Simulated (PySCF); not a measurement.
Isomers of C11H12, mass 144.094 u with the commonest isotopes. Theory: PySCF, PBE0-D3(BJ)/def2-SVP geometry optimisation, gas phase. One conformer each, none proved a minimum here; rigid rotors.

Question: Order these by radius of gyration √(Σ m r²/M), largest first.
A. `[CH:1]#[C:2][C:3](=[CH2:4])[CH2:5][C:6](=[CH2:7])/[CH:8]=[CH:9]/[CH:10]=[CH2:11]` with C2–C3–C5–C6 -53°, C3–C5–C6–C7 109°, C5–C6–C8–C9 0°, C8–C9–C10–C11 -179°
B. `[CH2:1]=[C:2]1[CH2:3][C@:4]1([CH3:5])[c:6]1[cH:7][cH:8][cH:9][cH:10][cH:11]1` with C3–C4–C6–C7 129°
C. `[CH2:1]=[C:2]1[CH:3]=[CH:4][CH:5]=[C:6]([CH:7]2[CH2:8][CH2:9]2)[CH:10]=[CH:11]1` with C5–C6–C7–C8 -35°
D. `[CH2:1]=[CH:2][c:3]1[cH:4][cH:5][cH:6][c:7]([C:8](=[CH2:9])[CH3:10])[cH:11]1` with C1–C2–C3–C4 -176°, C6–C7–C8–C9 149°

Answer: A (2.624 Å), C (2.564 Å), D (2.520 Å), B (2.380 Å).

Question: Order these by dipole moment, smallest first.
A. `[CH2:1]=[CH:2][c:3]1[cH:4][cH:5][cH:6][c:7]([C:8](=[CH2:9])[CH3:10])[cH:11]1` with C1–C2–C3–C4 -176°, C6–C7–C8–C9 149°
B. `[CH2:1]=[C:2]1[CH:3]=[CH:4][CH:5]=[C:6]([CH:7]2[CH2:8][CH2:9]2)[CH:10]=[CH:11]1` with C5–C6–C7–C8 -35°
C. `[CH2:1]=[CH:2][c:3]1[cH:4][cH:5][cH:6][c:7]([CH:8]2[CH2:9][CH2:10]2)[cH:11]1` with C1–C2–C3–C4 -1°, C6–C7–C8–C9 -34°
D. `[CH:1]#[C:2][C:3](=[CH2:4])[CH2:5][C:6](=[CH2:7])/[CH:8]=[CH:9]/[CH:10]=[CH2:11]` with C2–C3–C5–C6 -53°, C3–C5–C6–C7 109°, C5–C6–C8–C9 0°, C8–C9–C10–C11 -179°

Answer: D (0.26 D), A (0.49 D), C (0.68 D), B (1.52 D).

Question: Order these by rotational constant A, smallest first.
A. `[CH2:1]=[C:2]1[CH:3]=[CH:4][CH:5]=[C:6]([CH:7]2[CH2:8][CH2:9]2)[CH:10]=[CH:11]1` with C5–C6–C7–C8 -35°
B. `[CH2:1]=[C:2]1[CH2:3][C@:4]1([CH3:5])[c:6]1[cH:7][cH:8][cH:9][cH:10][cH:11]1` with C3–C4–C6–C7 129°
C. `[CH:1]#[C:2][C:3](=[CH2:4])[CH2:5][C:6](=[CH2:7])/[CH:8]=[CH:9]/[CH:10]=[CH2:11]` with C2–C3–C5–C6 -53°, C3–C5–C6–C7 109°, C5–C6–C8–C9 0°, C8–C9–C10–C11 -179°
D. `[CH2:1]=[CH:2][c:3]1[cH:4][cH:5][cH:6][c:7]([C:8](=[CH2:9])[CH3:10])[cH:11]1` with C1–C2–C3–C4 -176°, C6–C7–C8–C9 149°

Answer: C (1447 MHz), D (1860 MHz), B (2189 MHz), A (2956 MHz).

```csv
SMILES,point group,Ia (u·Å²),Ib (u·Å²),Ic (u·Å²),κ,μa (D),μb (D),μc (D)
C#CC(=C)CC(=C)/C=C/C=C,C1,349.26,738.42,896.52,-0.73,0.08,0.10,0.23
C=Cc1cccc(C(=C)C)c1,C1,271.77,656.60,902.30,-0.68,0.32,0.34,0.15
C=C1C=CC=C(C2CC2)C=C1,near Cs,170.96,796.42,927.64,-0.93,1.51,0.12,0.01
C=C1C[C@]1(C)c1ccccc1,C1,230.90,631.10,770.31,-0.81,0.36,0.29,0.15
C=Cc1cccc(C2CC2)c1,–,171.89,838.14,970.33,-0.93,0.66,0.15,0.00
```

Run times: 5 timed runs behind this (PBE0-D3(BJ)/def2-SVP geometry optimisation; inputs of 23 atoms) took 59 s to 13 min of wall time each (median 93 s), on 1 to 2 threads of AMD EPYC 9B45 or Intel Xeon 6975P-C (where recorded). Some hosts were shared with other jobs, which can slow a run.
